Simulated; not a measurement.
**Cost against result**

Saddle point of C$_{2}$H$_{7}$BO$_{2}$, singlet (C₂H₇BO₂ ([CH3][O][BH][O][CH3]) → CH₃BO ([BH]1[CH2][O]1) + CH₄O ([CH3][OH]) (still joined by a long B–O bond); bonds formed: B1–C5, O2–H6; bonds broken: C5–H6; bonds weakened to dative contacts: B1–O2), PBE0-D4/def2-TZVP structure:

```
12
angstrom
B -0.2908 0.7524 -0.7651
O 0.2468 -0.7230 -0.7593
C -0.3875 -1.6547 0.1101
O -0.8620 1.2240 0.4074
C 0.5729 1.4159 0.4613
H 0.9316 0.1073 -0.2337
H -0.4558 1.1772 -1.8664
H -1.3223 -1.9826 -0.3487
H 0.2756 -2.5106 0.2347
H -0.6110 -1.2059 1.0807
H 1.0003 0.9571 1.3569
H 0.9020 2.4430 0.3220
```

Barriers are electronic and count from the start structure reached by relaxing down the imaginary mode.

Program: an electronic-structure code. Basis: as named in each row. Cores are frozen in the correlated methods. B3LYP uses VWN-RPA correlation. Extrapolation: Hartree–Fock as exp(−7.88 √X), correlation as X^−2.97.

Times are rough, for one single point on 4 threads of a shared host (Intel Xeon 6975P-C).

The estimate by CCSD(T) at an estimated basis limit (MP2 extrapolated from triple and quadruple zeta, plus CCSD(T) − MP2 in triple zeta) is 84.27 kcal/mol.

| method | basis | time (s) | barrier (kcal/mol) | method less estimate |
| --- | --- | --- | --- | --- |
| HF | STO-3G | under 1 | 121.25 | 36.98 |
| PBE-D4 | STO-3G | under 1 | 85.57 | 1.30 |
| SPW92 | def2-SVP | under 1 | 68.96 | -15.31 |
| B3LYP-D4 | 6-31G | under 1 | 94.32 | 10.06 |
| PBE-D4 | def2-SVP | under 1 | 73.77 | -10.50 |
| PBE0-D4 | def2-SVP | under 1 | 79.14 | -5.13 |
| SPW92 | def2-TZVPP | under 1 | 69.65 | -14.62 |
| PBE-D4 | def2-TZVPP | under 1 | 74.19 | -10.07 |
| BLYP-D4 | def2-TZVPP | 1 | 81.93 | -2.34 |
| PBE0-D4 | def2-TZVPP | 1 | 79.21 | -5.06 |
| B3LYP-D4 | def2-TZVPP | 1 | 85.46 | 1.19 |
| BHLYP-D4 | def2-TZVPP | 1 | 92.05 | 7.78 |
| wB97M-V | def2-SVP | 1 | 81.85 | -2.42 |
| CAM-B3LYP-D4 | def2-TZVPP | 1 | 86.48 | 2.21 |
| r2SCAN-D4 | def2-TZVPP | 2 | 79.00 | -5.27 |
| r2SCAN0-D4 | def2-TZVPP | 2 | 82.26 | -2.01 |
| CCSD(T) | def2-SVP | 2 | 86.56 | 2.29 |
| B2PLYP | def2-TZVPP | 2 | 85.45 | 1.18 |
| PBE-QIDH | def2-TZVPP | 3 | 82.28 | -1.98 |
| RPA on PBE | def2-TZVPP | 3 | 82.90 | -1.37 |
| wB97X-V | def2-TZVPP | 3 | 83.12 | -1.15 |
| B97M-V | def2-TZVPP | 3 | 82.92 | -1.35 |
| wB97M-V | def2-TZVPP | 3 | 82.40 | -1.87 |
| MP2 | def2-QZVPP | 13 | 81.51 | -2.76 |
| CCSD(T) | def2-TZVPP | 42 | 83.87 | -0.39 |

All methods are single points on the PBE0-D4 structures.

No T1 diagnostic of these runs exceeds 0.013.

Labels in which every atom is bracketed show which atoms are joined, not bond orders.
